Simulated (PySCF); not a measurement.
**Correlation energy of Zr²⁺ (zirconium, charge +2)**

[Kr] 4d1 5s1, high-spin 3D determinant (an excited configuration). Computed with PySCF 2.14 in x2c-TZVPPall (8s6p6d2f1g, 79 functions), with the spin-free X2C one-electron Hamiltonian (Gaussian nucleus). Frozen: [Ar] 3d10; 10 electrons correlated.

```tsv
level	correlation energy (mhartree)
CCSD	-224.86
(T)	-4.98
CCSD(T)	-229.84
```

Diagnostics: T1 = 0.0063, D1 = 0.0244, largest double amplitude 0.028.

Cost of the coupled-cluster step: 12 s of wall time on 1 thread of Neoverse-V2 (shared host), for 10 correlated electrons.

Iterations:

```
CC2 = 0
CCSD nocc = (np.int64(6), np.int64(4)), nmo = (65, 65)
frozen orbitals [[0, 1, 2, 3, 4, 5, 6, 7, 8, 9, 10, 11, 12, 13], [0, 1, 2, 3, 4, 5, 6, 7, 8, 9, 10, 11, 12, 13]]
max_cycle = 100
direct = 0
conv_tol = 1e-08
conv_tol_normt = 1e-06
diis_space = 8
diis_start_cycle = 0
Init t2, MP2 energy = -0.21047238875375
Init E_corr(UCCSD) = -0.210472388766271
cycle = 1  E_corr(UCCSD) = -0.221718420881985  dE = -0.0112460321  norm(t1,t2) = 0.0297545
cycle = 2  E_corr(UCCSD) = -0.224199901241884  dE = -0.00248148036  norm(t1,t2) = 0.00811544
cycle = 3  E_corr(UCCSD) = -0.224813871829635  dE = -0.000613970588  norm(t1,t2) = 0.00491705
cycle = 4  E_corr(UCCSD) = -0.224915446645254  dE = -0.000101574816  norm(t1,t2) = 0.00586458
cycle = 5  E_corr(UCCSD) = -0.224888716343384  dE = 2.67303019e-05  norm(t1,t2) = 0.00182546
cycle = 6  E_corr(UCCSD) = -0.224851878904598  dE = 3.68374388e-05  norm(t1,t2) = 0.000378682
cycle = 7  E_corr(UCCSD) = -0.224859840145324  dE = -7.96124073e-06  norm(t1,t2) = 0.000122938
cycle = 8  E_corr(UCCSD) = -0.22486025730258  dE = -4.17157256e-07  norm(t1,t2) = 1.51841e-05
cycle = 9  E_corr(UCCSD) = -0.224860098930185  dE = 1.58372394e-07  norm(t1,t2) = 3.1977e-06
cycle = 10  E_corr(UCCSD) = -0.224860110127146  dE = -1.11969606e-08  norm(t1,t2) = 8.32276e-07
cycle = 11  E_corr(UCCSD) = -0.224860111307168  dE = -1.18002247e-09  norm(t1,t2) = 2.53673e-07
UCCSD converged
E(UCCSD) = -3595.680708297573  E_corr = -0.2248601113071683
UCCSD(T) correction = -0.00497785481956454
```

This basis was not built for core-valence correlation, so the inner-shell part is incomplete.
